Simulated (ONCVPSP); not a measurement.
**Cutoff test, tantalum, ONCV**

* Element: Ta
* Generator: ONCVPSP 4.0.1
* Type: optimised norm-conserving Vanderbilt (ONCV)
* Functional: revPBE
* Relativity: fully relativistic
* Frozen core: [Kr] 4d10 4f14
* Valence charge: 13
* Reference configuration: 5s2 5p6 5d3 6s2
* Partial waves: 5s+6s: rc 1.70 bohr, ncon 3, nbas 7, qcut 7.4 1/bohr, 3 projectors, debl 1.5 Ha; 5p: rc 2.20 bohr, ncon 4, nbas 9, qcut 7.8 1/bohr, 2 projectors, debl 0.6 Ha; 5d: rc 1.75 bohr, ncon 3, nbas 7, qcut 5.9 1/bohr, 2 projectors, debl 0.9 Ha; f scattering state at 0.08 Ha: rc 2.35 bohr, ncon 4, nbas 8, qcut 4.6 1/bohr, 1 projector
* Local potential: polynomial inside 1.55 bohr (lpopt 2, dvloc0 1 Ha)
* Core correction: Teter function, fcfact 4.25, rcfact 1.55

Open shells are filled in proportion to 2j + 1.

In the p channel the program set the typed energies aside and used -1.356, 0.250 Ha (j = l + 1/2; the other j can differ).

Question: For each optimised wave give the share of its norm inside rc, the residual kinetic energy above qcut (Ha) and the cutoffs (Ha) for errors of 10, 1, 0.1 and 0.01 mHa per electron.

Answer:

| wave | norm inside rc | residual KE | 10 mHa | 1 mHa | 0.1 mHa | 0.01 mHa |
| --- | --- | --- | --- | --- | --- | --- |
| 5s | 0.936 | 1.7e-06 | 14.6 | 19.0 | 22.2 | 25.1 |
| 6s | 0.053 | 9.2e-07 | 11.2 | 17.1 | 21.3 | 24.5 |
| s projector 3 | 0.097 | 4.3e-06 | 14.4 | 19.6 | 23.3 | 26.4 |
| 5p j=3/2 | 0.951 | 2.0e-09 | 8.0 | 10.2 | 12.1 | 18.7 |
| p projector 2 j=3/2 | 0.152 | 5.3e-09 | 7.0 | 9.3 | 16.6 | 21.6 |
| 5p j=1/2 | 0.973 | 1.3e-09 | 10.1 | 13.2 | 16.1 | 18.6 |
| p projector 2 j=1/2 | 0.183 | 4.6e-09 | 8.3 | 11.0 | 13.2 | 17.6 |
| 5d j=5/2 | 0.364 | 1.4e-05 | 9.4 | 12.7 | 15.4 | 17.8 |
| d projector 2 j=5/2 | 0.182 | 1.9e-05 | 9.8 | 13.1 | 15.7 | 18.2 |
| 5d j=3/2 | 0.400 | 2.8e-05 | 10.0 | 13.2 | 16.0 | 23.0 |
| d projector 2 j=3/2 | 0.179 | 3.5e-05 | 10.2 | 13.5 | 16.2 | 21.5 |
| f projector 1 j=7/2 | 0.000 | 5.5e-07 | 0.2 | 0.4 | 1.4 | 5.2 |
| f projector 1 j=5/2 | 0.000 | 4.2e-07 | 0.2 | 0.4 | 1.4 | 4.9 |

The occupied waves need 19 Ha and 22 Ha for 1 and 0.1 mHa. Rows with under 1 % of the norm inside rc give no meaningful cutoff.

The ONCVPSP run behind this needed 11 s on one thread (processor not recorded).
